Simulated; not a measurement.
Results of a calculation; reference values are marked as such.
Species: the gadolinium ion Gd2+. Configuration: [Xe] 4f7 5d1 (the NIST ground configuration). Code: a radial shooting solver on a logarithmic mesh with Libxc functionals. Model: Dirac Kohn-Sham, LDA (Slater exchange, Perdew-Wang correlation), spin-unpolarised, spherical densities, point nucleus; open shells fill j = l - 1/2 first.

Radial electron density D(r) = 4 pi r^2 rho(r):

```
   r/bohr * D(r) (the largest magnitude, 112, reaches the edge; | marks zero)
 0.002616 |        *
 0.003046 |          *
 0.003545 |             *
 0.004128 |                *
 0.004767 |                   *
 0.005549 |                       *
  0.00646 |                           *
 0.007521 |                               *
 0.008755 |                                  *
  0.01019 |                                      *
  0.01187 |                                        *
  0.01381 |                                          *
  0.01595 |                                          *
  0.01857 |                                         *
  0.02162 |                                       *
  0.02517 |                                      *
   0.0293 |                                     *
  0.03411 |                                      *
  0.03971 |                                         *
  0.04623 |                                              *
  0.05339 |                                                  *
  0.06216 |                                                      *
  0.07236 |                                                      *
  0.08424 |                                                   *
  0.09807 |                                             *
   0.1142 |                                         *
   0.1329 |                                         *
   0.1547 |                                             *
   0.1787 |                                                *
    0.208 |                                               *
   0.2422 |                                       *
   0.2819 |                             *
   0.3282 |                     *
   0.3821 |                    *
   0.4448 |                      *
   0.5178 |                       *
    0.598 |                     *
   0.6962 |                *
   0.8105 |           *
   0.9436 |       *
    1.098 |      *
    1.279 |    *
    1.489 |   *
    1.733 |  *
    2.002 | *
     2.33 |*
    2.713 *
    3.158 *
    3.676 *
     4.28 *
    4.982 *
      5.8 *
    6.699 *
    7.798 *
```

D(r) has 4 maxima, at r = 0.0153, 0.0673, 0.187, 0.514 bohr, and minima at 0.0295, 0.124, 0.370 bohr, inside which lie 2.02, 11.18, 29.31 electrons.

Timing: the calculation behind this took 0.13 s of wall time on one thread (processor not recorded).
